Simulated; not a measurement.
Coherent X-ray form factor from a spherical all-electron density. All-electron calculation, scalar-relativistic Kohn-Sham, AM05, spin-polarised, spherical densities, point nucleus. Program: a radial shooting solver on a logarithmic mesh with Libxc functionals.

sin(theta)/lambda (1/angstrom)  f0 (electrons)
0.05                                    83.100
0.1                                     80.614
0.15                                    77.065
0.2                                     73.041
0.25                                    68.987
0.3                                     65.138
0.4                                     58.272
0.5                                     52.364
0.6                                     47.241
0.8                                     39.037
1                                       32.844
1.25                                    26.766
1.5                                     22.059
2                                       16.290

The species is in the configuration that NIST lists as its ground one. Which atom or ion scatters so?

Answer. The francium ion Fr3+, [Hg] 6p4. Extrapolating in s^2 from the first two rows gives f0(0) = 83.9, near the electron count 84; among species with that count, the fall with angle is slower the higher Z, and the table is that of Z = 87; from so few rows the species is fixed only to a neighbour or two.

Cost: the run behind this took 0.35 s on one thread (processor not recorded).
